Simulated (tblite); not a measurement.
Cl2F4Ga2, singlet, geometry from GFN2-xTB (such geometries of metal compounds can be far from the true shape); tblite 0.6.0 with GFN1-xTB.

The tblite input:
```
$ tblite run mol.xyz --method gfn1 --charge 0 --spin 0 --etemp 2000 --json tblite.json --no-restart

# file mol.xyz
8

Ga     1.48853593    -0.00140692    -0.00941002
Ga    -1.48853593     0.00140692     0.00941002
Cl     0.00163966     1.67292292     0.00924832
F      2.46114585    -0.02111287     1.43230365
F      2.44287632     0.01647775    -1.46330522
Cl    -0.00163966    -1.67292292    -0.00924832
F     -2.44285519     0.00508666     1.46342443
F     -2.46116699    -0.00045154    -1.43242286
```

The log (banner, timings and long lists left out):

```
xTB calculator
 | screened Coulomb repulsion
 | Coulomb electrostatics
 |  * isotropic Klopman-Ohno-Mataga-Nishimoto electrostatics
 |  * onsite third-order electrostatics
 | DFT-D3(BJ) dispersion correction

halogen bonding energy    0.0000000000000E+00 Eh
repulsion energy          3.1900702818651E-02 Eh
dispersion energy        -3.6062453376438E-03 Eh
number of electrons       4.8000000000000E+01 e
integral cutoff           4.0000000000000E+01 bohr

------------------------------------------------------------
  cycle        total energy    energy error   density error
------------------------------------------------------------
      1     -31.72978320641  -3.1758078E+01   5.8531883E-01
      2     -32.02964376511  -2.9986056E-01   2.6847537E-01
      3     -32.03123003298  -1.5862679E-03   9.7412184E-02
      4     -31.98747333593   4.3756697E-02   1.4610689E-01
      5     -32.04082817622  -5.3354840E-02   5.2196483E-02
      6     -32.04888649249  -8.0583163E-03   5.8524774E-03
      7     -32.04897296736  -8.6474869E-05   1.9194746E-03
      8     -32.04898376771  -1.0800350E-05   1.4545965E-04
      9     -32.04898382898  -6.1263961E-08   2.9197973E-05
     10     -32.04898383141  -2.4359821E-09   2.5668900E-06
------------------------------------------------------------

electronic energy        -3.2077278288895E+01 Eh
total energy             -3.2048983831414E+01 Eh

Post processing:
 | Mayer-Wiberg bond orders

[Info] JSON dump of results written to 'tblite.json'
```
